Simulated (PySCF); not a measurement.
In(H)2(Me)(SH2) (CH₇InS), SMILES S.[InH2][CH3] (of its parts, which are bonded in the computed structure), neutral, multiplicity 1.

Geometry optimised at PBE-D3(BJ)/def2-SVP. The def2 effective core potentials stand for the cores of In; spin–orbit coupling is left out.

Level of theory: PBE/def2-TZVP in PySCF.

The molecule is in vacuum.

```
Quantity                                                                                                        Value
---------------------------------------------------------------------------------------------  ----------------------
total energy                                                                                       -630.40028 hartree
highest occupied level                                                                                       -5.97 eV
lowest empty level                                                                                           -1.48 eV
orbital gap                                                                                                   4.50 eV
dipole moment                                                                                                  2.88 D
quadrupole, principal values (traceless, Buckingham form, about the centre of nuclear charge)  -5.84, -2.40, 8.24 D·Å
mean static polarisability                                                                      79.5 bohr³ (11.78 Å³)
polarisability, principal values                                                               72.4, 81.7, 84.5 bohr³
```
